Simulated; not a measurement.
`C[SiH2]O[SiH2]F` + H₂ → `C[SiH2]O[SiH3]` + H–F at 500 K and 1 bar (hydrogenolysis of the Si–F bond).

Calculated with an electronic-structure code (gas phase, PBE0-D4/def2-TZVP geometries, no zero-point term in ΔE). CBS: MP2 limit from def2 TZ/QZ plus the TZ coupled-cluster correction, frozen cores. This one scheme is used for every species. Each species was taken in one conformer, which may not be the lowest.

| species | CCSD(T)/CBS energy (Eh) | H − E (kJ/mol) | S (J/(mol·K)) |
| --- | --- | --- | --- |
| `C[SiH2]O[SiH2]F` | -795.56184 | 261.2 | 461.3 |
| H₂ | -1.17544 | 41.0 | 145.5 |
| `C[SiH2]O[SiH3]` | -696.28988 | 269.9 | 442.2 |
| H–F | -100.39570 | 39.4 | 188.7 |

H − E and S are ideal-gas, rigid-rotor, harmonic terms from PBE0-D4/def2-TZVP, for one conformer and one mirror image of each species. The MP2-based limit puts H₂ 0.8 mEh under its directly extrapolated value; such offsets cancel only in part. 1 Eh = 2625.50 kJ/mol, R = 8.31446 J/(mol·K).

Task: By hand: ΔE, ΔH, ΔS and ΔG.

Result: ΔE = (-696.28988) + (-100.39570) − (-795.56184) − (-1.17544) = 0.05170 Eh = 135.7 kJ/mol. Δ(H − E) = 269.9 + 39.4 − 261.2 − 41.0 = 7.1, so ΔH = 142.8 kJ/mol. ΔS = 442.2 + 188.7 − 461.3 − 145.5 = 24.1 J/(mol·K). ΔG = 142.8 − 500 × (24.1)/1000 = 130.8 kJ/mol.

Task: By hand: the equilibrium constant, and the temperature at which ΔG would vanish if ΔH and ΔS stayed fixed.

Result: log₁₀ K = −ΔG/(RT ln 10) = -13.7. ΔG = 0 at ΔH/ΔS = 5925 K, far beyond where these terms or the molecules hold.

ΔH outweighs TΔS. A doubt of 5 kJ/mol in ΔE shifts log₁₀ K by 0.5 here. Other conformers and mirror images would add mixing entropy, several J/(mol·K) or more a flexible species. Modes under 60 cm⁻¹, often nearly free rotors, make the harmonic entropy too high. These are equilibria of isolated gas molecules and say nothing of rates. Largest T1 diagnostic: 0.011 (customary marks: 0.02 for closed shells, 0.045 for open ones).

Wall-clock times of runs on species here (2 to 12 atoms): PBE0-D4/def2-TZVP relaxation (4 runs), 0.15 s to 4 min each; PBE0-D4/def2-TZVP vibrational analysis (4 runs), 0.15 s to 6.1 min each. They ran on 2 to 4 threads of Arm Neoverse N1 (where recorded). Some hosts were shared, and the program was a development build.
